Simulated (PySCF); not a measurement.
A PySCF script (with the pyscf-properties extension) for the NMR shieldings of `C=C[C]1([GeH2-])CC1`, [C$_{5}$H$_{9}$Ge]-, on a GFN2-xTB geometry:

```python
import basis_set_exchange as bse
import numpy as np
from pyscf import gto, dft
from pyscf.prop import nmr

atoms = """
C     2.137648   -0.613437   -0.585447
C     1.123072   -0.607452    0.277473
C    -0.117169    0.127920    0.117822
Ge    0.027107    2.026815    0.967388
C    -1.419817   -0.595598    0.113408
C    -0.895723    0.021864   -1.151332
H     3.081218   -1.097773   -0.374242
H     2.065991   -0.110766   -1.538393
H     1.247603   -1.104886    1.236877
H    -1.648097    2.129080    1.106659
H     0.054258    1.381907    2.509760
H    -2.267573   -0.124476    0.592919
H    -1.436895   -1.682739    0.172708
H    -0.557029   -0.647385   -1.939482
H    -1.399009    0.904914   -1.528031
"""
names = dict.fromkeys(["C", "Ge", "H"], "pcSseg-1")
basis = {el: gto.basis.parse(bse.get_basis(n, elements=[el], fmt="nwchem")) for el, n in names.items()}
mol = gto.M(atom=atoms, basis=basis, charge=-1, verbose=0)
mf = dft.RKS(mol, xc="PBE0")
mf.grids.level = 2
mf.grids.alignment = dft.numint.BLKSIZE   # the property module wants whole blocks of grid points
mf.conv_tol = 1e-9
mf.kernel()

calc = nmr.RKS(mf)   # GIAO
C = mf.mo_coeff
Co = C[:, mf.mo_occ > 0]
resp = mf.gen_response(singlet=True, hermi=2)
def vind(x):   # induced exchange potential for any number of trial vectors
    d = np.einsum("pi,xij,qj->xpq", C, 2 * x.reshape(-1, C.shape[1], Co.shape[1]), Co, optimize=True)
    return np.einsum("xpq,pi,qj->xij", resp(d - d.transpose(0, 2, 1)), C, Co, optimize=True).ravel()
mo1, _ = nmr.rhf.solve_mo1(calc, with_cphf=vind)
sigma = calc.kernel(mo1)
for i, s in enumerate(sigma):   # ppm
    w = np.linalg.eigvalsh((s + s.T) / 2)
    print("%2d %-2s iso %8.1f  s11 %8.1f  s22 %8.1f  s33 %8.1f" % (i, mol.atom_pure_symbol(i), w.mean(), *w))
```

Task: What are the results?

Result: 
```
 0 C  iso     82.4  s11    -21.8  s22    109.9  s33    159.2
 1 C  iso     25.4  s11   -107.5  s22     34.9  s33    148.8
 2 C  iso    163.9  s11    137.8  s22    145.0  s33    208.8
 3 Ge iso   1513.4  s11   1092.9  s22   1597.8  s33   1849.6
 4 C  iso    167.4  s11    124.0  s22    172.1  s33    206.1
 5 C  iso    170.5  s11    134.9  s22    174.9  s33    201.8
 6 H  iso     27.4  s11     24.4  s22     26.2  s33     31.8
 7 H  iso     27.3  s11     23.6  s22     25.8  s33     32.6
 8 H  iso     24.9  s11     22.2  s22     23.9  s33     28.5
 9 H  iso     27.9  s11     20.6  s22     27.3  s33     35.7
10 H  iso     26.8  s11     21.6  s22     25.6  s33     33.4
11 H  iso     31.1  s11     24.0  s22     30.2  s33     39.0
12 H  iso     31.4  s11     25.3  s22     28.5  s33     40.2
13 H  iso     31.6  s11     26.5  s22     28.7  s33     39.5
14 H  iso     31.2  s11     25.0  s22     29.8  s33     38.9
```

These numbers come from an equivalent density-fitted implementation of the same equations, which agrees with the script to about 0.01 ppm for H and up to a few tenths of a ppm for heavy atoms, so last digits may differ.

Relativistic effects, spin–orbit coupling among them, are left out; they matter for Ge and for the light atoms bonded to it.

Size and cost of the density-fitted run: 171 basis functions, 22 s wall time on 1 thread of an Arm Neoverse V2, shared host; peak memory 0.79 GiB.
